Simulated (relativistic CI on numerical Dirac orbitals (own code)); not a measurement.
**Bk18+: q coefficients and field-shift factors**

These numbers are calculated, not measured: Dirac-Coulomb-Breit CI, orbitals from a KLI potential per configuration, derivatives by finite differences, unscaled Slater integrals, QED left out (own radial code, finite nucleus).

Configurations in the expansion (outside the closed core [Xe] 4f14): 5d¹⁰6s, 5d¹⁰5f, 5d¹⁰6p, 5d¹⁰6d, 5d⁹6s5f, 5d¹⁰6f, 5d⁹6s², 5d⁹5f². Levels of other configurations are missing.

With x = (α/α₀)² − 1 an excitation energy changes as ω = ω₀ + qx; K = 2q/ω₀ is the relative enhancement. Terms are leading LS components, so labels can repeat. The field-shift factor is F = δν/δ⟨r²⟩ for the transition from the lowest level.

Lowest level 5d¹⁰6s ²S1/2.

```tsv
Level	ω₀ (cm⁻¹)	q (cm⁻¹)	K	F (GHz/fm²)
5d¹⁰5f ²F°5/2	189417	479600	5.06	-1770
5d¹⁰5f ²F°7/2	208203	494900	4.75	-1760
5d¹⁰6p ²P°1/2	238616	63750	0.534	-1500
5d¹⁰6p ²P°3/2	450205	376500	1.67	-1710
5d¹⁰6d ²D3/2	817409	392100	0.959	-1710
5d¹⁰6d ²D5/2	852643	403600	0.947	-1610
5d⁹6s² ²D5/2	892437	-479200	-1.07	1780
5d⁹6s² ²D3/2	998013	-400900	-0.803	1900
5d⁹6s5f ⁴P°1/2	1013451	-19870	-0.0392	94.8
5d⁹6s5f ⁴P°3/2	1024661	-15610	-0.0305	95.3
5d⁹6s5f ²P°1/2	1038032	-9179	-0.0177	56.2
5d⁹6s5f ⁴P°5/2	1044188	-12630	-0.0242	98.5
5d⁹6s5f ⁴H°11/2	1048093	-18400	-0.0351	94.3
```

At this charge transitions that keep the count of f electrons are usually good to a few per cent. Levels that differ in their count of f electrons can be misplaced by several ten thousand cm⁻¹, since the correlation energy of f electrons is missing or only estimated; rates across such gaps can be off by orders of magnitude.
